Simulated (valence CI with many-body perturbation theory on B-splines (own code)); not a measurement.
**Rn71+: electric-dipole lines**

Calculated by relativistic CI+MBPT: five valence electrons over a frozen Dirac-Fock core [Ne], radial functions for each j: 9 s, 9 p, 8 d, 6 f, 3 g, 1 h, with the one-electron correlation potential Σ1, the two-electron term Σ2, the three-electron term Σ3, Breit, model QED; selected CI, second order for the rest (own B-spline code, finite nucleus).

The last digits are not significant, and no measured levels were compared; by estimate large intervals hold to a few tenths of a per cent, small ones and those within an open d or f shell to about a per cent. Among the levels kept, up to 620 cm⁻¹ of a level comes from second order outside the variational space, and about a tenth of that is noise between levels of different J, which matters for small intervals.

Lines 1 to 50 of 213 in falling wavelength, among levels below 12369 × 10³ cm⁻¹, chosen from the strongest by gf and those to the six lowest levels. Wavelengths and rates use the calculated energies. Electric multipoles are in the length gauge, E1 and E2 with the static RPA response of the core. Weak lines are less certain than strong ones. Lines between different terms over intervals too small for the method are left out, as are lines whose strength nearly cancels. The highest levels of a list are the least certain.

Levels are named by their leading jj configuration (3d3/2^4 stands for four electrons in 3d with j = 3/2), which in mixed levels can hold well under half, so a name can repeat and another be missing. Letters in brackets count levels of one name in rising energy.

```csv
λ vac (Å),Upper,Lower,A (s⁻¹),S (a.u.)
80.52,(3s 3p1/2^2 3p3/2 3d3/2) J=5/2 [a],(3s^2 3p1/2 3p3/2 3d3/2) J=3/2 [b],2.79e+09,4.31e-03
73.44,(3s 3p1/2^2 3d3/2^2) J=5/2,(3s^2 3p1/2 3d3/2^2) J=3/2,1.02e+10,1.20e-02
66.96,(3s 3p1/2^2 3p3/2 3d3/2) J=7/2,(3s^2 3p1/2 3p3/2 3d3/2) J=5/2 [b],1.30e+10,1.54e-02
65.83,(3s 3p1/2^2 3p3/2 3d3/2) J=3/2 [b],(3s^2 3p1/2 3p3/2 3d3/2) J=3/2 [b],7.05e+09,3.97e-03
64.86,(3s 3p1/2^2 3p3/2 3d3/2) J=3/2 [b],(3s^2 3p1/2 3p3/2 3d3/2) J=1/2 [b],4.11e+09,2.21e-03
59.83,(3s 3p1/2^2 3p3/2 3d5/2) J=7/2 [a],(3s^2 3p1/2 3p3/2 3d5/2) J=7/2 [b],1.16e+10,9.78e-03
59.67,(3s 3p1/2^2 3p3/2 3d5/2) J=9/2,(3s^2 3p1/2 3p3/2 3d5/2) J=9/2,1.78e+10,1.87e-02
59.49,(3s 3p1/2^2 3p3/2 3d3/2) J=1/2 [b],(3s^2 3p1/2 3p3/2 3d3/2) J=1/2 [b],1.61e+10,3.35e-03
59.34,(3s 3p1/2^2 3p3/2 3d3/2) J=5/2 [a],(3s^2 3p1/2 3p3/2 3d3/2) J=7/2,3.86e+09,2.39e-03
59.00,(3s 3p1/2^2 3p3/2^2) J=5/2,(3s^2 3p1/2 3p3/2^2) J=5/2,1.59e+10,9.65e-03
58.84,(3s 3p1/2^2 3p3/2 3d5/2) J=7/2 [a],(3s^2 3p1/2 3p3/2 3d5/2) J=5/2 [b],1.74e+10,1.40e-02
58.36,(3s 3p1/2^2 3d3/2^2) J=3/2,(3s^2 3p1/2 3d3/2^2) J=5/2,1.66e+10,6.50e-03
57.50,(3s 3p1/2^2 3p3/2 3d3/2) J=5/2 [b],(3s^2 3p1/2 3p3/2 3d3/2) J=5/2 [b],6.27e+09,3.53e-03
56.35,(3s 3p1/2^2 3p3/2 3d3/2) J=3/2 [a],(3s^2 3p1/2 3p3/2 3d3/2) J=3/2 [a],1.25e+10,4.43e-03
56.05,(3s 3p1/2^2 3p3/2 3d3/2) J=3/2 [a],(3s^2 3p1/2 3p3/2 3d3/2) J=1/2 [a],5.23e+09,1.82e-03
55.71,(3s 3p1/2^2 3p3/2 3d3/2) J=7/2,(3s^2 3p1/2 3p3/2 3d3/2) J=7/2,2.48e+10,1.69e-02
55.61,(3s 3p1/2^2 3p3/2 3d5/2) J=9/2,(3s^2 3p1/2 3p3/2 3d5/2) J=7/2 [a],4.08e+10,3.46e-02
55.52,(3s 3p1/2^2 3p3/2 3d3/2) J=1/2 [a],(3s^2 3p1/2 3p3/2 3d3/2) J=3/2 [a],1.87e+10,3.15e-03
55.48,(3s 3p1/2^2 3p3/2 3d3/2) J=5/2 [a],(3s^2 3p1/2 3p3/2 3d3/2) J=5/2 [a],2.43e+10,1.23e-02
55.44,(3s 3p1/2^2 3p3/2 3d5/2) J=5/2 [a],(3s^2 3p1/2 3p3/2 3d5/2) J=5/2 [a],2.59e+10,1.31e-02
55.43,(3s 3p1/2^2 3p3/2^2) J=3/2,(3s^2 3p1/2 3p3/2^2) J=1/2,1.41e+07,4.74e-06
55.40,(3s 3p1/2^2 3p3/2^2) J=5/2,(3s^2 3p1/2 3p3/2^2) J=3/2,2.59e+10,1.30e-02
55.22,(3s 3p1/2^2 3p3/2 3d3/2) J=1/2 [a],(3s^2 3p1/2 3p3/2 3d3/2) J=1/2 [a],2.54e+10,4.23e-03
55.10,(3s 3p1/2^2 3d3/2^2) J=5/2,(3s^2 3p1/2 3d3/2^2) J=5/2,2.87e+10,1.42e-02
54.91,(3s 3p1/2^2 3p3/2 3d3/2) J=3/2 [a],(3s^2 3p1/2 3p3/2 3d3/2) J=5/2 [a],2.10e+10,6.88e-03
54.79,(3s 3p1/2^2 3p3/2 3d5/2) J=7/2 [b],(3s^2 3p1/2 3p3/2 3d5/2) J=7/2 [b],6.94e+09,4.51e-03
54.44,(3s 3p1/2^2 3p3/2 3d5/2) J=5/2 [a],(3s^2 3p1/2 3p3/2 3d5/2) J=3/2 [a],3.69e+10,1.76e-02
54.18,(3s 3p1/2^2 3p3/2 3d5/2) J=1/2,(3s^2 3p1/2 3p3/2 3d5/2) J=3/2 [b],4.84e+10,7.60e-03
54.14,(3s 3p1/2^2 3p3/2^2) J=1/2,(3s^2 3p1/2 3p3/2^2) J=1/2,5.25e+10,8.22e-03
53.96,(3s 3p1/2^2 3p3/2 3d5/2) J=7/2 [b],(3s^2 3p1/2 3p3/2 3d5/2) J=5/2 [b],1.55e+10,9.61e-03
53.86,(3s^2 3p1/2 3d3/2^2) J=5/2,(3s^2 3p1/2 3p3/2 3d3/2) J=3/2 [b],5.23e+09,2.42e-03
53.60,(3s 3p1/2^2 3p3/2 3d5/2) J=3/2 [b],(3s^2 3p1/2 3p3/2 3d5/2) J=1/2,3.31e+10,1.01e-02
52.68,(3s 3p1/2^2 3p3/2 3d5/2) J=3/2 [b],(3s^2 3p1/2 3p3/2 3d5/2) J=3/2 [b],4.27e+10,1.23e-02
52.40,(3s 3p1/2^2 3p3/2 3d5/2) J=3/2 [a],(3s^2 3p1/2 3p3/2 3d5/2) J=5/2 [a],4.52e+10,1.29e-02
52.29,(3s 3p1/2^2 3p3/2 3d3/2) J=7/2,(3s^2 3p1/2 3p3/2 3d3/2) J=5/2 [a],6.50e+09,3.67e-03
52.25,(3s 3p1/2^2 3p3/2 3d5/2) J=7/2 [a],(3s^2 3p1/2 3p3/2 3d5/2) J=9/2,1.41e+10,7.93e-03
51.51,(3s 3p1/2^2 3p3/2 3d5/2) J=3/2 [a],(3s^2 3p1/2 3p3/2 3d5/2) J=3/2 [a],1.30e+10,3.51e-03
51.19,(3s 3p1/2^2 3p3/2 3d3/2) J=5/2 [a],(3s 3p1/2^2 3p3/2^2) J=3/2,1.83e+10,7.28e-03
51.12,(3s 3p1/2^2 3p3/2 3d3/2) J=1/2 [a],(3s 3p1/2^2 3p3/2^2) J=1/2,1.26e+10,1.67e-03
51.12,(3s 3p1/2^2 3p3/2^2) J=3/2,(3s^2 3p1/2 3p3/2^2) J=5/2,4.41e+10,1.16e-02
51.10,(3s 3p1/2^2 3p3/2 3d5/2) J=5/2 [b],(3s^2 3p1/2 3p3/2 3d5/2) J=7/2 [b],5.03e+10,1.99e-02
50.70,(3s 3p1/2^2 3p3/2 3d3/2) J=3/2 [a],(3s 3p1/2^2 3p3/2^2) J=3/2,1.14e+10,2.92e-03
50.68,(3s 3p1/2^2 3d3/2^2) J=3/2,(3s 3p1/2^2 3p3/2 3d3/2) J=5/2 [b],5.73e+10,1.47e-02
50.37,(3s 3p1/2^2 3p3/2 3d5/2) J=5/2 [b],(3s^2 3p1/2 3p3/2 3d5/2) J=5/2 [b],2.53e+10,9.58e-03
50.19,(3s^2 3p1/2 3p3/2 3d3/2) J=1/2 [a],(3s^2 3p1/2 3p3/2^2) J=1/2,8.55e+09,1.07e-03
50.04,(3s^2 3p1/2 3d3/2^2) J=5/2,(3s^2 3p1/2 3p3/2 3d3/2) J=5/2 [b],1.85e+10,6.87e-03
49.99,(3s^2 3p1/2 3d3/2 3d5/2) J=5/2 [a],(3s^2 3p1/2 3p3/2 3d5/2) J=3/2 [b],4.33e+09,1.60e-03
49.95,(3s^2 3p1/2 3p3/2 3d3/2) J=3/2 [a],(3s^2 3p1/2 3p3/2^2) J=1/2,4.39e+09,1.08e-03
49.38,(3s^2 3p1/2 3d3/2 3d5/2) J=3/2 [a],(3s^2 3p1/2 3p3/2 3d5/2) J=1/2,6.80e+09,1.62e-03
49.19,(3s 3p1/2^2 3p3/2 3d3/2) J=3/2 [b],(3s^2 3p1/2 3p3/2 3d3/2) J=3/2 [a],1.80e+10,4.22e-03
```

The calculation behind this took 3 min on one thread of AMD EPYC 7R43 (Zen 3). The host was shared with other jobs.
